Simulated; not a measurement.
Pulling on the Ge1–O2 bond in GeO (multiplicity 1 held). Energies count from the point at 1.632 Å.


```tsv
level	energy at R = 6.530 Å (kcal/mol)	cost
R-HF/cc-pVDZ	180.60	-
U-HF/cc-pVDZ	62.25	-
R-MP2/cc-pVDZ	252.40	-
U-MP2/cc-pVDZ	150.66	-
R-SCS-MP2/cc-pVDZ	239.87	-
U-SCS-MP2/cc-pVDZ	144.73	-
R-CCSDT(Q)/cc-pVDZ	212.32	-
CASSCF(10,8)/cc-pVDZ	144.44	-
SC-NEVPT2 on CASSCF(10,8)/cc-pVDZ	138.42	-
FIC-NEVPT4(SD) on CASSCF(10,8)/cc-pVDZ	135.36	×1
FIC-MRCISD on CASSCF(10,8)/cc-pVDZ	137.89	-
FIC-MRCISD+Q on CASSCF(10,8)/cc-pVDZ	136.69	×1
```

The rows run from 62.25 (U-HF/cc-pVDZ) to 252.40 kcal/mol (R-MP2/cc-pVDZ). With the bond pulled this far apart, restricted coupled cluster ends far too high (R-CCSDT(Q): 212.32 kcal/mol, against 136.69 from FIC-MRCISD+Q), as do R-HF, R-MP2 and R-SCS-MP2: this is a failure of methods built on one closed-shell determinant, not the bond's true energy.

Restricted levels (R-, RO-) in cc, def2 and unpolarised 6-31G sets keep to the state of the molecule at rest. Unrestricted levels (U-) break spin symmetry where that is lower. Active spaces are followed from rest. Curves can end on different states.

Cores are frozen in the correlated methods. Filled d and f shells under p-block atoms count as core.

Doubts at one or more of the structures used: a restricted determinant that unrestricted orbitals would lower (R-HF/cc-pVDZ, R-MP2/cc-pVDZ, R-SCS-MP2/cc-pVDZ, R-CCSDT(Q)/cc-pVDZ); a spin-contaminated determinant (U-HF/cc-pVDZ, U-MP2/cc-pVDZ, U-SCS-MP2/cc-pVDZ).

The values were computed with an electronic-structure code.

Costs are rough ratios of core time to FIC-NEVPT4(SD) on CASSCF(10,8)/cc-pVDZ (about 3 s over the structures, on one shared machine); a dash marks a level with no comparable run of its own.
